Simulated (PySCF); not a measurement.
Isomers of C3H10N2O2Si3, one GFN2-xTB conformer each. Single-point energies are computed at PBE0/pcSseg-1 (PySCF, gas phase, no added dispersion term), electronic only.

Task: Rank them by PBE0/pcSseg-1 energy, lowest first (kJ/mol).
A. `[SiH3:1][O:2][SiH2:3][O:4][SiH2:5][n:6]1[cH:7][cH:8][n:9][cH:10]1` with Si1–O2–Si3–O4 5°, O2–Si3–O4–Si5 9°, Si3–O4–Si5–N6 40°, O4–Si5–N6–C7 39°
B. `[O:1]=[CH:2][NH:3][SiH2:4][O:5][Si@H:6]1[CH:7]=[CH:8][SiH2:9][NH:10]1` with O1–C2–N3–Si4 0°, C2–N3–Si4–O5 -177°, N3–Si4–O5–Si6 -172°, Si4–O5–Si6–C7 68°

Result: A (0.0), B (11.8).

As drawn, the lower has an aromatic ring, which the higher lacks; the higher has a C=O bond, an N–H bond and a C(=O)–N unit, which the lower lacks. GFN2-xTB itself gives, in the same order: 0.0, 330.2. Both levels put the same isomer lowest.

Task: Which frontier levels, dipoles and rotational constants go with these structures?

Result: 
```json
{"SMILES": "[SiH3]O[SiH2]O[SiH2]n1ccnc1", "HOMO (eV, PBE0/pcSseg-1)": "-6.88", "LUMO (eV)": "-0.01", "dipole (D)": "2.62", "A, B, C (MHz)": "1153, 689.1, 523.9"}
{"SMILES": "O=CN[SiH2]O[Si@H]1C=C[SiH2]N1", "HOMO (eV, PBE0/pcSseg-1)": "-7.57", "LUMO (eV)": "-0.88", "dipole (D)": "3.70", "A, B, C (MHz)": "2535, 330.5, 319.9"}
```

Time and hardware: of two timed runs behind this (PBE0/pcSseg-1 NMR shielding; inputs of 20 atoms), the shorter needed 61 s of wall time and the longer 3.5 min, on one thread of Intel Xeon at 2.7 GHz (where recorded). Some hosts were shared with other jobs.
